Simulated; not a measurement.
Results of a calculation; reference values are marked as such.
Problem. The mean radii <r> (bohr) of the occupied orbitals of an atom or ion are listed with their occupations. Code: a radial shooting solver on a logarithmic mesh with Libxc functionals. Model: scalar-relativistic Kohn-Sham, LDA (Slater exchange, Perdew-Wang correlation), spin-polarised, spherical densities, finite nucleus; Fermi nuclear charge, rms radius of each element as measured or else 0.836 A^(1/3) + 0.57 fm.

| orbital | occ. | <r> |
|---|---|---|
| 1s up | 1 | 0.01411 |
| 1s down | 1 | 0.01411 |
| 2s up | 1 | 0.05927 |
| 2s down | 1 | 0.05927 |
| 2p up | 3 | 0.05488 |
| 2p down | 3 | 0.05488 |
| 3s up | 1 | 0.1529 |
| 3s down | 1 | 0.1529 |
| 3p up | 3 | 0.1566 |
| 3p down | 3 | 0.1566 |
| 3d up | 5 | 0.1422 |
| 3d down | 5 | 0.1422 |
| 4s up | 1 | 0.3321 |
| 4s down | 1 | 0.3321 |
| 4p up | 3 | 0.3567 |
| 4p down | 3 | 0.3567 |
| 4d up | 5 | 0.3708 |
| 4d down | 5 | 0.3708 |
| 4f up | 7 | 0.3702 |
| 4f down | 7 | 0.3702 |
| 5s up | 1 | 0.6971 |
| 5s down | 1 | 0.6971 |
| 5p up | 3 | 0.7845 |
| 5p down | 3 | 0.7845 |
| 5d up | 5 | 0.9282 |
| 5d down | 5 | 0.9281 |
| 6s up | 1 | 1.520 |
| 6s down | 1 | 1.518 |
| 6p up | 3 | 1.830 |
| 6p down | 3 | 1.821 |
| 7s up | 1 | 3.285 |

Name the element and its charge. Open shells, if any, are filled with parallel spins first.

Solution. Z = 90, thorium, charge +3: Th3+ in [Rn] 7s1. The 1s radius gives Z: for a bare nucleus <r> = (2 gamma + 1)/(2Z) with gamma = sqrt(1 - (Z/c)^2), 0.01393 bohr for Z = 90, and screening makes it slightly larger (0.01411 here). The occupations add up to 87, and the charge is Z minus that.

Cost: the run behind this needed 0.33 s of wall time on one thread (processor not recorded).
